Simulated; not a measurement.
# Energy profile

The step: AlHOF₂ ([OH][Al]([F])[F]) + CH₄ → CH₃AlF₂ ([CH3][Al]([F])[F]) + H₂O (still joined by a long Al–O bond); bonds formed: Al1–C6, O2–H5; bonds broken: H5–C6; bonds weakened to dative contacts: Al1–O2 (atoms numbered as in the saddle structure below).

| atom | x (Å) | y (Å) | z (Å) |
| --- | --- | --- | --- |
| Al1 | -0.6946 | 0.1848 | -0.7594 |
| O2 | 1.0660 | 0.5040 | -1.1103 |
| F3 | -1.2101 | -1.1856 | -1.5217 |
| F4 | -1.6744 | 1.5053 | -0.7958 |
| H5 | 0.9034 | 0.1159 | 0.0298 |
| C6 | 0.0182 | -0.1879 | 1.1613 |
| H7 | 1.5801 | -0.0664 | -1.6893 |
| H8 | -0.4243 | 0.6277 | 1.7376 |
| H9 | -0.5554 | -1.1073 | 1.3229 |
| H10 | 0.9910 | -0.3904 | 1.6250 |

Electronic energies by CCSD(T) at an estimated basis limit (MP2 extrapolated from triple and quadruple zeta, plus CCSD(T) − MP2 in triple zeta), on PBE0-D4/def2-TZVP structures; CH$_{5}$AlF$_{2}$O, closed shell; no counterpoise correction. Computed with an electronic-structure code (basis: def2-TZVPP and def2-QZVPP); correlated methods freeze the cores. Extrapolation: Hartree–Fock as exp(−7.88 √X), correlation as X^−2.97.

Give the profile in eV, counted from the separated reactants. (To be estimated.)

By the calculation:
```
                                                                                                                             point      eV
       separated: AlHOF$_{2}$ (linked as [OH][Al]([F])[F]; Al1, O2, F3, F4, H7; singlet) + CH$_{4}$ (H5, C6, H8, H9, H10; singlet)   0.000
                                                                                                                   start structure  -0.186
                                                                                                                            saddle   1.255
                                                                                                                     end structure   0.264
separated: CH$_{3}$AlF$_{2}$ (linked as [CH3][Al]([F])[F]; Al1, F3, F4, C6, H8, H9, H10; singlet) + H$_{2}$O (O2, H5, H7; singlet)   1.302
```

The T1 diagnostic stays at or below 0.013.

For scale, one of the runs: CCSD(T)/def2-TZVPP, 236 basis functions, launched by `dft run in.yaml --threads 4 --pin off --events-out ev --progress --plain --max-ram 9574MiB`. Hardware: 4 CPU threads of an AMD EPYC, shared host. Wall time 3.9 min; peak host memory 4.6 GiB.
